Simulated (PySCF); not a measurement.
Trends in electronic spectra. Level of theory: TDDFT B3LYP/def2-SVPD, vertical, gas phase, core orbitals frozen in the response in PySCF. Geometries: PBE0-D3(BJ)/def2-SVP; one conformer of each isolated species. Triplets are in the Tamm–Dancoff approximation.

Question: Rank by computed HOMO–LUMO gap, highest first.
A. `[H][Si](C)(C)N(C)C`
B. `FC(F)[C@H]1[C@H](F)CC[C@@H]1F`
C. `C/C(=C\CF)CC(F)(F)F`
D. `C=[CH][Cu]<-[N]#CC`

Answer: B (9.43 eV), C (6.83 eV), A (6.15 eV), D (4.38 eV).

```tsv
SMILES	gap (eV)	T1 (eV)	first f ≥ 0.01 (nm)	α (au)	LUMO (eV)	S1 mainly
FC(F)[C@H]1[C@H](F)CC[C@@H]1F	9.43	8.37	145	71.1	0.30	H→L (96%)
C/C(=C\CF)CC(F)(F)F	6.83	4.23	185	78.3	-0.67	H→L (63%)
[H][Si](C)(C)N(C)C	6.15	5.20	203	86.8	0.29	H→L (97%)
C=[CH][Cu]<-[N]#CC	4.38	3.32	353	89.6	-1.03	H→L (98%)
```

H and L stand for HOMO and LUMO.

Timing: 4 timed runs behind this (TDDFT B3LYP/def2-SVPD; inputs of 12 to 19 atoms) needed 36 s to 6.6 min of wall time each, on one thread of various Arm Neoverse and Intel Xeon processors. The hosts were shared with other jobs.
